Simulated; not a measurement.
The numbers below are computed, except where a source is named.
Species: neutral dubnium. Configuration: [Rn] 5f14 6d3 7s2 (the NIST ground configuration). Level of theory: scalar-relativistic Kohn-Sham, r2SCAN, spin-unpolarised, spherical densities, finite nucleus; meta-GGA in the generalised Kohn-Sham scheme; Fermi nuclear charge, rms radius 5.96 fm (estimated from 0.836 A^(1/3) + 0.57 fm) (a radial shooting solver on a logarithmic mesh with Libxc functionals). Some entries of the table are withheld. Estimate them.

orbital  occ.  eigenvalue (eV)  <1/r> (bohr^-1)  <r^2> (bohr^2)
1s          2        -161795.2            159.7       0.0001756
2s          2        -31973.67            37.75        0.002574
2p          6        -25055.81            28.73        0.002515
3s          2        -8422.190            13.68         0.01659
3p          6        -6551.560            11.21             (1)
3d         10        -5251.385              (2)         0.01608
4s          2        -2318.896            5.989         0.07460
4p          6        -1710.292            5.047         0.09102
4d         10        -1212.367            4.535         0.09830
4f         14        -726.2356            4.185         0.09110
5s          2        -556.8186            2.786          0.2990
5p          6        -360.0512            2.337             (3)
5d         10        -184.8046            1.979          0.5170
6s          2         -85.4259            1.205           1.387
6p          6              (4)           0.9185           2.255
5f         14         -24.0364            1.467          0.9639
7s          2          -6.5411           0.4005           11.16
6d          3          -2.8805           0.5181           7.878
7p          0          -0.9810           0.2470             (5)

Answer. 
(1) 3p <r^2> (bohr^2): 0.01900
(2) 3d <1/r> (bohr^-1): 10.19
(3) 5p <r^2> (bohr^2): 0.3911
(4) 6p eigenvalue (eV): -37.9660
(5) 7p <r^2> (bohr^2): 31.03

Cost: the calculation behind this needed 0.19 s of wall time on one thread (processor not recorded).
